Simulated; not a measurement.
All-electron atom: Hs12+ in [Rn] 5f10 (the NIST ground configuration). Method: non-relativistic Kohn-Sham, LDA (Slater exchange, Perdew-Wang correlation), spin-polarised, spherical densities, point nucleus; open shells are filled with parallel spins first (spin-orbit coupling, left out, can overturn this in heavy ions); relativity is left out, which matters for an element this heavy; computed with a radial shooting solver on a logarithmic mesh with Libxc functionals.

X-ray form factor f0, the Fourier transform of the density (f0(0) = 96):

sin(theta)/lambda (1/angstrom),f0 (electrons)
0.05,95.470
0.1,93.922
0.15,91.479
0.2,88.321
0.25,84.661
0.3,80.714
0.4,72.689
0.5,65.290
0.6,58.903
0.8,48.888
1,41.511
1.25,34.815
1.5,29.824
2,21.935

Time and hardware: the run behind this took 0.27 s of wall time on one thread (processor not recorded).
